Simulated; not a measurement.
Results of a calculation; reference values are marked as such.
Q: Level of theory: scalar-relativistic Kohn-Sham, PBE, spin-unpolarised, spherical densities, finite nucleus; Fermi nuclear charge, rms radius of each element as measured or else 0.836 A^(1/3) + 0.57 fm (a radial shooting solver on a logarithmic mesh with Libxc functionals). Response by self-consistent Sternheimer equations with the Hartree and adiabatic LDA kernel, the relativistic mass of each level held fixed and spin-orbit coupling left out. For heavy and open-shell atoms this level of theory can miss by tens of per cent. Rank B+, Tl+, Db3+, Sc (NIST ground configurations) by static dipole polarisability, largest first.

A: Sc 118.4, Tl+ 19.80, Db3+ 10.63, B+ 10.53 bohr^3.

Run times: 4 timed runs behind this took 0.08 to 1 s of wall time each, on one thread (processor not recorded).
